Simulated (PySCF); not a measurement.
Dipole moment and polarisability of `C=Cc1nsnc1C#N`

C₅H₃N₃S.
SMILES with atom numbers: `[CH2:1]=[CH:2][c:3]1[n:4][s:5][n:6][c:7]1[C:8]#[N:9]` (hydrogens: H10, H11 on C1; H12 on C2)

Geometry (GFN2-xTB, Å), atoms numbered from 1 in this order:
```
atom  x, y, z in Å
C1     2.2365   -0.0516    0.3884
C2     1.0385    0.4092    0.0447
C3    -0.1618   -0.3933    0.0924
N4    -0.1895   -1.6557    0.4788
S5    -1.6997   -2.2251    0.4017
N6    -2.3959   -0.8723   -0.1341
C7    -1.4735    0.0633   -0.2689
C8    -1.7690    1.3621   -0.7198
N9    -1.9540    2.4337   -1.0821
H10    3.1136    0.5694    0.3431
H11    2.3616   -1.0668    0.7243
H12    0.8944    1.4265   -0.2945
```

Level: PBE0/def2-SVPD (PySCF), static field, nuclei fixed, core orbitals frozen in the response. The polarisability tensor in these axes (au):

```
x   114.09   5.45   8.46
y     5.45 114.12 -17.83
z     8.46 -17.83  60.48
```

**Question.** What are the eigenvalues, a third of the trace, and Δα (Δα² = ½Σ(αi − αj)² over the three pairs)?

**Answer.** Principal values 53.55, 114.22 and 120.93 au; mean 96.23 au = 14.26 Å³ = 15.87 × 10⁻⁴⁰ C²·m²/J; Δα = 64.29 au (67 % of the mean).

**Question.** What is the dipole moment, and where does it point?

**Answer.** (2.19, -2.37, 1.10) D, 3.41 D in size, pointing from the negative to the positive side. Measured along this direction, the outermost atoms are N9 at the negative end and H11 at the positive end.

**Question.** What are the principal values of the traceless quadrupole moment, Θ = ½Σq(3rr − r²1), about the centre of nuclear charge?

**Answer.** -14.34, 2.09, 12.25 D·Å. The values depend on the origin, since the dipole doesn't vanish. The electronic extent ⟨r²⟩ about the same centre is 1299 bohr², a root-mean-square distance of 2.28 Å for the 70 electrons.

**Question.** Find the Langevin capture rate constant for O2+ (31.990 u) meeting this molecule (137.005 u), k = 2.342 × 10⁻⁹ cm³/s × √(α in Å³ / reduced mass in u).

**Answer.** The reduced mass is 25.93 u, so k = 1.74 × 10⁻⁹ cm³/s. The formula leaves out the permanent dipole, which adds to the capture rate.

**Question.** What would n − 1 = 2πNα be for an ideal gas of these molecules at 350 K and 1 atm, electronic part alone?

**Answer.** N = p/kT = 2.0968 × 10¹⁹ cm⁻³, so n − 1 = 2π × N × 14.26 × 10⁻²⁴ cm³ = 1879 × 10⁻⁶ at long wavelengths, for an ideal gas.

**Question.** Sum over states: ᾱ = Σ f/ω², ω in Eh. What share falls to these 8 lowest TDDFT singlets (eV, f)? 4.44, 0.1206; 4.72, 0.0000; 5.33, 0.3645; 5.69, 0.0574; 5.70, 0.0027; 5.84, 0.0001; 5.95, 0.0000; 6.40, 0.1770.

**Answer.** They add up to 18.61 au, 19.3 % of the 96.23 au; the largest single term is 9.50 au, from the state at 5.33 eV. Terms in order: 4.53, 0.00, 9.50, 1.31, 0.06, 0.00, 0.00, 3.20 au. Higher excitations give the rest. The strengths listed sum to 0.722.

Isolated species at its GFN2-xTB geometry (one conformer only).

These values come from a run that also computed excited states. Time: 38 s; peak memory 0.89 GiB. Hardware: an Arm Neoverse V1 with one thread, shared host with 32 logical CPUs at a one-minute load of 15.
